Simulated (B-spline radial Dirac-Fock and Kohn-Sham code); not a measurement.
# At⁷⁺: non-radiative channels of the M2 vacancy

System: astatine as At⁷⁺, configuration [Xe] 4f14 5d10, inside a Watson sphere of charge -7 and radius 3 Å (a model of the Madelung potential; inside it an electron's potential energy is raised by 33.6 eV).

The computed values come from an atomic code on a B-spline grid: independent-particle radiative and Coulomb Auger rates from relativistic LDA hole-state orbitals, with Dirac-Fock energies. Kinetic energies are configuration averages from the vacuum level; the two-hole energies are estimated from single-hole states.

```
transition  kinetic energy (eV)  width (meV)  share (%)
   M2-M4N2                79.69          815        6.1
   M2-M5N2                200.2          901        6.8
   M2-M4N3                229.7          700        5.3
   M2-M3N6                270.7          482        3.6
   M2-M3N7                278.1          424        3.2
   M2-M4N4                457.5          288        2.2
   M2-M4N5                484.2          386        2.9
   M2-M4N6                784.9         2500       18.8
   M2-M4N7                789.9         3900       29.3
   M2-M4O1                808.5          179        1.3
   M2-M4O2                861.2          142        1.1
   M2-N2N3               2235.2          139        1.0
   M2-N2N4               2465.9          142        1.1
   M2-N2N5               2488.7          224        1.7
   M2-N2N7               2792.7          149        1.1
   M2-N6N7               3493.7          150        1.1
```

Coster-Kronig rates are the weakest part of this model and often come out 1.5 to 2.5 times too large. The listed channels hold 87 % of the non-radiative rate. Summed by principal shells, of 13.3 eV in all: MMN 81.4 %, MNN 9.2 %, MMO 7.2 %, MNO 2.0 %.
